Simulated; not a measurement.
Reactions of `B[Si](O)(F)[SiH3]`.

Program: an electronic-structure code. Geometries: PBE0-D4/def2-TZVP. ΔE: electronic, gas phase. CCSD(T)/CBS adds triple-zeta CCSD(T) − MP2 to the extrapolated MP2 energy (def2 sets, frozen cores). This one scheme is used for every species. DFT in def2-TZVPP. For Ga outer-core shells are correlated without core-valence functions, which leaves a few kJ/mol of doubt a bond. Scalar relativity is left out up to krypton. Each species was taken in one conformer, which may not be the lowest.

```tsv
reaction	CCSD(T)/CBS(def2) (kJ/mol)
`B[Si](O)(F)[SiH3]` + `C[O][AlH][NH2]` → `B[Si](O)(F)OC` + `[NH2][AlH][SiH3]`	-9
`B[Si](O)(F)[SiH3]` + `OCO` → `BOCO` + `O[SiH](F)[SiH3]`	-169
`B[Si](O)(F)[SiH3]` + `BCCCl` → `O[Si](F)([SiH3])Cl` + `BCCB`	-213
`B[Si](O)(F)[SiH3]` + `N=CO` → `O/C=N/[SiH3]` + `B[SiH](O)F`	?
`B[Si](O)(F)[SiH3]` + `[OH][GaH][SH]` → `[SiH3][O][GaH][SH]` + `B[SiH](O)F`	?
`B[Si](O)(F)[SiH3]` + `FCOCF` → `FCOC(F)[SiH3]` + `B[SiH](O)F`	21
`B[Si](O)(F)[SiH3]` + `[SiH3]C1[SiH2]S1` → `[SiH3]C1([SiH3])[SiH2]S1` + `B[SiH](O)F`	-29
`B[Si](O)(F)[SiH3]` + `CC(N)=O` → `BNC(C)=O` + `O[SiH](F)[SiH3]`	?
`B[Si](O)(F)[SiH3]` + `[CH3][GaH][SH]` → `[CH3][Ga]([SiH3])[SH]` + `B[SiH](O)F`	-31
`B[Si](O)(F)[SiH3]` + `FCCl` → `O[Si](F)(F)[SiH3]` + `BCCl`	-281
```

**Question.** Fill in the missing values. (Estimate.)

**Answer.** The calculation gave: `B[Si](O)(F)[SiH3]` + `N=CO` → `O/C=N/[SiH3]` + `B[SiH](O)F`: -55.0 kJ/mol; `B[Si](O)(F)[SiH3]` + `[OH][GaH][SH]` → `[SiH3][O][GaH][SH]` + `B[SiH](O)F`: -111.2 kJ/mol; `B[Si](O)(F)[SiH3]` + `CC(N)=O` → `BNC(C)=O` + `O[SiH](F)[SiH3]`: -148.5 kJ/mol.

Largest T1 diagnostic: 0.015, for `BNC(C)=O`.

Wall times of runs on species here (5 to 13 atoms): PBE0-D4/def2-TZVPP single point (26 runs), 0.6 to 6.5 s each on 2 to 4 threads; PBE0-D4/def2-TZVP vibrational analysis (18 runs), 9.5 s to 5 min each on 2 to 4 threads, plus one NVIDIA H100 GPU for 2 of the runs. They ran on various AMD EPYC, Arm Neoverse and Intel Xeon processors (where recorded). Some hosts and some GPUs were shared with other jobs. The program was a development build.
